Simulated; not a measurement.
Consider the cleavage of the Si–P bond: `CCO[SiH2]P` + NH₃ → `CCO[SiH2]N` + PH₃.

Computed with an electronic-structure code on PBE0-D4/def2-TZVP structures; ΔE is electronic, products minus reactants. CBS: MP2 limit from def2 TZ/QZ plus the TZ coupled-cluster correction, frozen cores. This one scheme is used for every species. DFT in def2-TZVPP. One conformer a species, not always the lowest.

`CCO[SiH2]P`:

Cartesian coordinates in Å:
```
C 0.012 0.467 2.267
C -0.108 -0.539 1.150
O 0.017 0.128 -0.094
Si -0.046 -0.665 -1.532
P 0.178 0.763 -3.243
H -0.769 1.224 2.184
H 0.981 0.968 2.227
H -0.084 -0.028 3.236
H 0.674 -1.305 1.242
H -1.077 -1.052 1.201
H -1.348 -1.377 -1.675
H 1.044 -1.679 -1.613
H 1.291 1.417 -2.649
H -0.766 1.676 -2.702
```

NH₃:

Z-matrix (Å, degrees):
```
N
H 1 1.013
H 1 1.013 2 107.1
H 1 1.013 2 107.1 3 -114.5
```

`CCO[SiH2]N`:

Cartesian coordinates in Å:
```
C -0.820 -2.177 0.409
C -0.363 -0.911 -0.271
O 0.334 -0.104 0.655
Si 1.118 1.277 0.227
N 0.156 2.542 -0.395
H -1.477 -1.943 1.249
H 0.035 -2.738 0.789
H -1.368 -2.812 -0.293
H -1.227 -0.360 -0.668
H 0.287 -1.153 -1.124
H 1.754 1.712 1.489
H 2.093 0.966 -0.853
H -0.506 3.053 0.164
H -0.017 2.648 -1.379
```

PH₃:

```xyz
4

P     0.486   -0.189   -0.255
H    -0.728   -0.925   -0.261
H    -0.158    1.023   -0.618
H     0.400    0.091    1.134
```

CCSD(T)/CBS gives -44.4 kJ/mol.

(1) Another level gave -36.1 kJ/mol. Which?
A. PBE-D4/def2-TZVPP
B. ωB97X-V/def2-TZVPP
C. PBE0-D4/def2-TZVPP
D. SCS-MP2/def2-TZVPP

Largest T1 diagnostic among the species: 0.013.

Answers

(1) C. PBE0-D4 -36.1, ωB97X-V -46.0, SCS-MP2/def2-TZVPP -51.3, PBE-D4 -32.1 kJ/mol.

From PBE to PBE0 (25 % exact exchange), in def2-TZVPP and without D4, ΔE moves by −4.0 kJ/mol. In def2-TZVPP, CCSD(T) changes the Hartree–Fock value by +14.4 kJ/mol (the triples alone add +2.8 kJ/mol) and MP2 changes it by +13.5 kJ/mol. The D4 term adds +3.0 kJ/mol with B3LYP and +1.7 kJ/mol with PBE0; it sums over pairs of atoms, weighted by their polarisabilities, and B3LYP, whose exchange is more repulsive, gets the larger term.

B3LYP here is the variant with VWN-RPA as its local correlation; programs differ in this.

CCSD(T)/CBS has its own doubt, a few kJ/mol and more with outer-core shells, so smaller differences from it don't rank the levels.

Wall times of runs on species here (4 to 14 atoms): PBE-D4/def2-TZVPP single point (4 runs), 0.7 to 3.5 s each on 2 to 4 threads; PBE0-D4/def2-TZVPP single point (4 runs), 0.46 to 4 s each on 2 to 4 threads; wB97X-V/def2-TZVPP single point (4 runs), 1.9 to 11 s each on 2 to 4 threads; PBE0-D4/def2-TZVP vibrational analysis (2 runs), 7.5 to 8.5 s each on 2 threads; PBE0-D4/def2-TZVP relaxation (4 runs), 2.4 to 72 s each on 2 to 4 threads; CCSD(T)/def2-TZVPP single point (4 runs), 1 s to 6.5 min each on 2 to 4 threads. They ran on various AMD EPYC, Arm Neoverse and Intel Xeon processors (where recorded). Some hosts were shared, and the program was a development build.
